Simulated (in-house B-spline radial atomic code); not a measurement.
Successive ionisation energies of mendelevium; each step leads to the configuration of the next row (after the last: [Ar] 3d10). Dirac energy differences include first-order Breit, QED and recoil terms. NIST's values go from ground level to ground level; the uncertainty of those that are theory runs from under 0.1 % in few-electron ions to several per cent in heavy many-electron ones. Computed with a radial B-spline atomic code at the basis-set limit: Dirac-Hartree-Fock, jj configuration that fills j = l - 1/2 first, finite nuclei.

A number in brackets counts the electrons of a j subshell.

```
  ion                    configuration  ionisation energy (eV)  tabulated value (eV)    tabulated kind  computed minus tabulated (eV)  highest orbital  largest mean radius (bohr)
Md64+                    [Kr] 4d3/2(1)                  4371.3                  4371  tabulated theory                              0            4d3/2                     0.27537
Md65+                [Ar] 3d10 4s2 4p6                  4717.8                  4720  tabulated theory                             -2            4p3/2                     0.27427
Md66+  [Ar] 3d10 4s2 4p1/2(2) 4p3/2(3)                  4802.6                  4800  tabulated theory                              3            4p3/2                     0.27313
Md67+  [Ar] 3d10 4s2 4p1/2(2) 4p3/2(2)                  4887.8                  4890  tabulated theory                             -2            4p3/2                     0.27213
Md68+  [Ar] 3d10 4s2 4p1/2(2) 4p3/2(1)                  4973.5                  4970  tabulated theory                              3            4p3/2                     0.27113
Md69+           [Ar] 3d10 4s2 4p1/2(2)                  5582.7                  5580  tabulated theory                              3            4p1/2                     0.24902
Md70+           [Ar] 3d10 4s2 4p1/2(1)                  5682.1                  5680  tabulated theory                              2            4p1/2                     0.24828
Md71+                    [Ar] 3d10 4s2                  5934.6                  5930  tabulated theory                              5            4s1/2                     0.24754
Md72+                    [Ar] 3d10 4s1                  6032.5                  6030  tabulated theory                              2            4s1/2                     0.24664
```

Timing: 10 timed runs behind this took 0.32 to 1 s of wall time each (median 0.48 s), on one thread (processor not recorded).
